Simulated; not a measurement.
The numbers below are computed, except where a source is named.
Cu8+, configuration [Ne] 3s2 3p(1/2: 1, 3/2: 4) 3d(3/2: 4, 5/2: 0) (not the ground configuration).

Code: a radial shooting solver on a logarithmic mesh with Libxc functionals. Model: Dirac Kohn-Sham, relativistic LDA (MacDonald-Vosko exchange, VWN5 correlation), spin-unpolarised, spherical densities, finite nucleus; Fermi nuclear charge, rms radius 3.8823 fm.

Energy parts (eV):
total: -44228.274
kinetic: 44921.026
electron-nucleus: -102493.528
Hartree: 14894.194
exchange-correlation: -1549.967

Orbitals (lengths in bohr, moments of r in powers of bohr; r(max) is where P^2 peaks):
| orbital | occ. | eigenvalue (eV) | r(max) | <r^4> |
|---|---|---|---|---|
| 1s1/2 | 2 | -9007.598 | 0.03423 | 0.00003481 |
| 2s1/2 | 2 | -1260.373 | 0.1972 | 0.007426 |
| 2p1/2 | 2 | -1131.514 | 0.1564 | 0.005311 |
| 2p3/2 | 4 | -1111.122 | 0.1592 | 0.005600 |
| 3s1/2 | 2 | -294.8903 | 0.5967 | 0.3991 |
| 3p1/2 | 1 | -253.5285 | 0.5888 | 0.4429 |
| 3p3/2 | 4 | -250.3551 | 0.5956 | 0.4613 |
| 3d3/2 | 4 | -181.3141 | 0.5269 | 0.5405 |
| 3d5/2 | 0 | -180.8161 | 0.5287 | 0.5465 |

The highest occupied level is 3d3/2 at -181.31 eV. The electron density at the nucleus is 2.202e+04 e/bohr^3. Summed over all electrons, <r^2> = 6.283 bohr^2, which gives a Langevin (diamagnetic) susceptibility term of -4.98 x 10^-6 cm^3/mol. The density falls to 0.001 e/bohr^3 at r = 1.93 bohr.

The calculation behind this needed 0.09 s of wall time on one thread (processor not recorded).
